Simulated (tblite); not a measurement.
C9H9 (doublet state).
Geometry (GFN2-xTB, Å), atoms numbered from 1 in this order:
```xyz
18
C9H9 angstrom
C     -2.2977   -2.6192    0.2188
C     -1.6728   -1.6102    0.0276
C     -1.1661   -0.2593   -0.0047
C     -0.0877    0.0150    1.0313
C      1.1765   -0.7185    0.6710
C      2.2371   -0.1328    0.2085
C      3.2885    0.4780   -0.2348
C     -1.0525    0.3715   -1.3724
C     -2.1008    0.8463   -0.4164
H     -0.4372   -0.3152    2.0133
H      0.1037    1.0895    1.0708
H      1.1426   -1.7953    0.7704
H      4.0690    0.8235    0.4251
H      3.4409    0.6526   -1.2886
H     -0.1845    0.9903   -1.5476
H     -1.3631   -0.2056   -2.2300
H     -3.1282    0.5858   -0.6215
H     -1.9764    1.8102    0.0543
```

Calculated harmonic vibrations of the isolated species, GFN2-xTB (tblite), most abundant isotopes, no scaling. Errors from tens to a few hundred cm⁻¹ against measured bands are possible. One conformer, not necessarily the lowest. Open shells enter through the occupations alone, without spin polarisation, and single modes of such species can be off by tens of per cent.

Harmonic wavenumbers (cm⁻¹): 36.4, 39.4, 125.1, 152.5, 172.5, 213.6, 298.3, 302.4, 328.0, 363.9, 450.0, 511.6, 572.5, 724.6, 795.7, 849.9, 852.4, 884.9, 902.8, 922.6, 946.8, 975.4, 996.7, 1049.1, 1057.3, 1063.2, 1134.6, 1141.3, 1168.1, 1242.1, 1276.2, 1324.2, 1351.8, 1425.5, 1443.1, 1455.6, 1469.7, 2087.3, 2169.2, 2961.6, 2979.1, 3045.4, 3068.7, 3074.3, 3083.8, 3085.4, 3095.6, 3110.1.

A = 2981, B = 1027, C = 875.6 MHz; mass 117.070 u (most abundant isotopes); point group C1, symmetry number 1; spin multiplicity 2.

Problem. What is the zero-point energy?

Solution. Half the sum of the wavenumbers: 30890 cm⁻¹ = 369.53 kJ/mol.

Problem. What is S at 350 K and 1 bar for an ideal gas of classical rigid rotors and harmonic oscillators?

Solution. Translation 171.59, rotation 124.06, vibration 147.25, spin (R ln 2) 5.76: S = 448.7 J/(mol K).

Problem. And Cp and H(350 K) − H(0)?

Solution. Cp = 178.07 J/(mol K), of which vibrations give 144.81 (their classical limit is 48 R = 399.1); H(350 K) − H(0) = 37.61 kJ/mol without the zero-point energy, 25.97 from vibrations.

Problem. Blend soft modes into free rotors: weight 1/[1 + (100 cm⁻¹/ν̃)⁴] for the oscillator and the rest for a rotor with moment μB/(μ + B), μ = h/(8π²ν), B = 10⁻⁴⁴ kg m². What vibrational entropy results?

Solution. 132.32 J/(mol K) in place of 147.25, which changes −T·S at 350 K by +5.23 kJ/mol.

Problem. How do the functions run with temperature in this model?

Solution. 
```csv
T (K),S (J/(mol K)),Cp (J/(mol K)),H − H(0) (kJ/mol),G − H(0) (kJ/mol),ln q(vib)
50,254.8,55.9,2.21,-10.53,0.87
100,300.7,78.8,5.58,-24.49,2.21
298.15,421.8,157.2,28.92,-96.85,7.46
373.15,460.4,187.0,41.84,-129.94,9.37
500,521.3,230.1,68.40,-192.26,12.57
750,626.8,289.2,133.91,-336.16,18.61
1000,715.6,327.6,211.33,-504.26,24.20
```

q(vib) and H(0) count from the zero-point level.

Problem. What must be added to the electronic energy to get the Gibbs energy at 350 K and 1 bar?

Solution. ZPE + [H(350 K) − H(0)] − T·S = 369.53 + 37.61 − 157.03 = 250.11 kJ/mol.

Problem. Which modes carry the vibrational entropy at 350 K?

Solution. 36.4 cm⁻¹: 24.12; 39.4 cm⁻¹: 23.46; 125.1 cm⁻¹: 13.93; 152.5 cm⁻¹: 12.33; 172.5 cm⁻¹: 11.34; 213.6 cm⁻¹: 9.66 J/(mol K); the other 42 give 52.41 together.

Hindered rotation and anharmonicity are outside this model. Other conformers, if any are populated, would add a mixing term that is left out. The structure is chiral; the term R ln 2 for an equal mix with its mirror image is left out.

On one thread, Arm Neoverse V1 (aarch64), no GPU, shared host, this took 0.66 s wall. This covers the Hessian and the dipole derivatives.
